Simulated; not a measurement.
Species: Eu2+. Configuration: [Xe] 4f7.

Method: scalar-relativistic Kohn-Sham, BLYP, spin-unpolarised, spherical densities, point nucleus; computed with a radial shooting solver on a logarithmic mesh with Libxc functionals.

Energy parts (eV):
| part | energy |
|---|---|
| total | -295086.62 |
| kinetic | 316174.99 |
| electron-nucleus | -718441.58 |
| Hartree | 113778.85 |
| exchange-correlation | -6598.89 |

Orbitals (lengths in bohr, moments of r in powers of bohr; r(90%) holds 90 % of the orbital's charge):
| orbital | occ. | eigenvalue (eV) | r(90%) |
|---|---|---|---|
| 1s | 2 | -48390.80 | 0.0403 |
| 2s | 2 | -7957.551 | 0.147 |
| 2p | 6 | -7091.333 | 0.137 |
| 3s | 2 | -1761.165 | 0.366 |
| 3p | 6 | -1491.661 | 0.371 |
| 3d | 10 | -1131.407 | 0.352 |
| 4s | 2 | -360.0989 | 0.813 |
| 4p | 6 | -271.4681 | 0.872 |
| 4d | 10 | -148.0591 | 0.984 |
| 5s | 2 | -58.0848 | 1.99 |
| 5p | 6 | -37.0989 | 2.38 |
| 4f | 7 | -16.0183 | 1.69 |
| 6s | 0 | -14.2181 | 5.01 |
| 5d | 0 | -13.6513 | 3.95 |
| 6p | 0 | -10.1386 | 6.14 |

The highest occupied level is 4f at -16.018 eV. For comparison, the ionisation energy in NIST's Atomic Spectra Database is 24.84 eV (semi-empirical). In exact Kohn-Sham theory the highest level is minus the ionisation energy, but local and semilocal functionals leave it too shallow, through self-interaction and a potential that decays too fast; potentials with the right tail come closer. Summed over all electrons, <r^2> = 40.29 bohr^2, which gives a Langevin (diamagnetic) susceptibility term of -31.9 x 10^-6 cm^3/mol. The density falls to 0.001 e/bohr^3 at r = 3.51 bohr.

Beside tabulated values, note that spin-unpolarised runs miss the spin-polarisation part of the exchange energy of open shells.

Time and hardware: the calculation behind this took 0.16 s of wall time on one thread (processor not recorded).
